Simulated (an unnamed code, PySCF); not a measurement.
System: calcium atom, Ca, net charge 0, singlet state.

Wanted: electron affinity (to the doublet state of charge -1; a negative value means that the extra electron is unbound and the number depends on the basis; each state is the SCF solution reached for its spin; for the doublet the Hartree-Fock reference is unstable and T1 is 0.051; for the singlet the Hartree-Fock reference is unstable and T1 is 0.018), in eV. Conventions: valence correlation only, UHF/UKS for unpaired electrons, spin-orbit terms neglected. The frozen core is the preceding noble-gas configuration, with the filled d and f shells of earlier blocks. The outer core of K, Ca and their heavier congeners is not correlated, a term that matters for these elements. No relativistic terms. Anions need diffuse functions: plain sets have none, and the def2-D sets add few, on some elements no p functions. 

```tsv
level	program	electron affinity (eV)
RI-HF/def2-TZVPPD	unnamed code	-0.38
RI-HF/def2-QZVPPD	unnamed code	-0.24
SVWN5/def2-TZVPD	unnamed code	-0.16
PBE/def2-TZVPD	unnamed code	-0.10
r2SCAN/def2-TZVPD	unnamed code	0.01
B3LYP/def2-TZVPD	unnamed code	-0.24
PBE0/def2-TZVPD	unnamed code	-0.07
BHLYP/def2-TZVPD	unnamed code	-0.35
M06-2X/def2-TZVPD	PySCF	-0.38
CAM-B3LYP/def2-TZVPD	unnamed code	-0.27
wB97M-V/def2-TZVPD	unnamed code	-0.52
wB97X-V/def2-TZVPD	unnamed code	-0.26
wB97X/def2-TZVPD	unnamed code	-0.26
B2PLYP/def2-TZVPD	unnamed code	-0.34
RI-MP2/def2-QZVPPD	unnamed code	-0.32
CCSD/def2-SVPD	unnamed code	-0.16
CCSD/def2-TZVPPD	unnamed code	-0.22
CCSD/def2-QZVPPD	unnamed code	-0.08
CCSD(T)/def2-SVPD	unnamed code	-0.14
CCSD(T)/def2-QZVPPD	unnamed code	-0.04
```

The unnamed code is a program for electronic structure.
